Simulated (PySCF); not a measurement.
Here is a job for PySCF.
```python
from pyscf import gto, scf, mp

mol = gto.M(
    atom='''
Cl   -0.80000000    1.48110000   -0.43510000
C     0.00290000    0.00110000    0.11580000
Cl   -0.90250000   -1.42970000   -0.40560000
Cl    1.66890000   -0.06370000   -0.48340000
H     0.03060000    0.01120000    1.20840000
''',
    basis='6-311g**',
    spin=2,
    verbose=4,
)

mf = scf.UHF(mol)
mf.kernel()

pt = mp.MP2(mf, frozen=16)
pt.kernel()
print('E(MP2) = %.10f' % pt.e_tot)
```

**Question.** What does this run give for the SCF-reference Mulliken (on the basis functions themselves) charges in atom order, number of basis functions, SCF-reference <S^2>, MP2 correlation energy, SCF-reference HOMO energy, SCF-reference dipole moment?

**Answer.** 
```yaml
SCF-reference Mulliken (on the basis functions themselves) charges in atom order: Cl1 -0.01, C2 -0.27, Cl3 -0.01, Cl4 -0.01, H5 0.31
number_of_basis_functions: 102
SCF-reference <S^2>: 2.041
MP2 correlation energy: -0.5988 Eh
SCF-reference HOMO energy: -5.21 eV
SCF-reference dipole moment: 1.58 D
```

These values belong to a triplet of chloroform at the fixed geometry given. That is an excited state: chloroform's ground state is a closed-shell singlet. The triplet on which the SCF converged isn't shown to be the lowest one either.
